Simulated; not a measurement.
The numbers below are computed, except where a source is named.
Species: the ytterbium ion Yb4+. Configuration: [Kr] 4d10 4f13 5s2 5p5 (not the ground configuration).

Code: a radial shooting solver on a logarithmic mesh with Libxc functionals. Model: Dirac Kohn-Sham, PW91, spin-unpolarised, spherical densities, finite nucleus; open shells fill j = l - 1/2 first; Fermi nuclear charge, rms radius 5.3108 fm.

Energy parts (hartree):
total: -14071.8409
kinetic: 15629.0814
electron-nucleus: -34820.4111
Hartree: 5414.0191
exchange-correlation: -294.5303

Orbitals (lengths in bohr, moments of r in powers of bohr; <r^-3> diverges for s and p1/2):
orbital  occ.  eigenvalue (hartree)  <r^-3>   <1/r>  small-component weight
1s1/2       2             -2249.269       -   80.61                6.90e-02
2s1/2       2             -382.4066       -   19.47                1.55e-02
2p1/2       2             -364.9012       -   19.44                1.55e-02
2p3/2       4             -326.4132   13470   16.69                1.42e-02
3s1/2       2             -87.62491       -   7.134                5.03e-03
3p1/2       2             -79.88520       -   7.051                4.97e-03
3p3/2       4             -71.71674    2976   6.345                4.59e-03
3d3/2       4             -58.51837   509.5   6.234                4.47e-03
3d5/2       6             -56.73367   441.5   6.063                4.36e-03
4s1/2       2             -18.72067       -   2.987                1.63e-03
4p1/2       2             -15.58597       -   2.877                1.54e-03
4p3/2       4             -13.73361   674.9   2.632                1.40e-03
4d3/2       4              -8.57130   99.54   2.411                1.21e-03
4d5/2       6              -8.23339   84.60   2.351                1.17e-03
5s1/2       2              -3.72324       -   1.139                3.46e-04
5p1/2       2              -2.83282       -   1.019                2.83e-04
5p3/2       3              -2.57465   93.20  0.9395                2.49e-04
4f5/2       6              -1.94363   13.51   1.819                7.50e-04
4f7/2       7              -1.89174   12.89   1.792                7.33e-04
5d3/2       0              -1.40620   7.874  0.6858                1.36e-04
5d5/2       0              -1.37994   6.680  0.6713                1.32e-04
6s1/2       0              -1.25919       -  0.4824                8.19e-05
6p1/2       0              -1.02312       -  0.4318                6.90e-05
6p3/2       0              -0.96936   20.20  0.4128                6.53e-05

The highest occupied level is 4f7/2 at -51.477 eV. Summed over all electrons, <r^2> = 29.03 bohr^2, which gives a Langevin (diamagnetic) susceptibility term of -23 x 10^-6 cm^3/mol. The electron density at the nucleus is 1.027e+06 e/bohr^3. The density falls to 0.001 e/bohr^3 at r = 2.94 bohr.

Time and hardware: the calculation behind this took 0.19 s of wall time on one thread (processor not recorded).
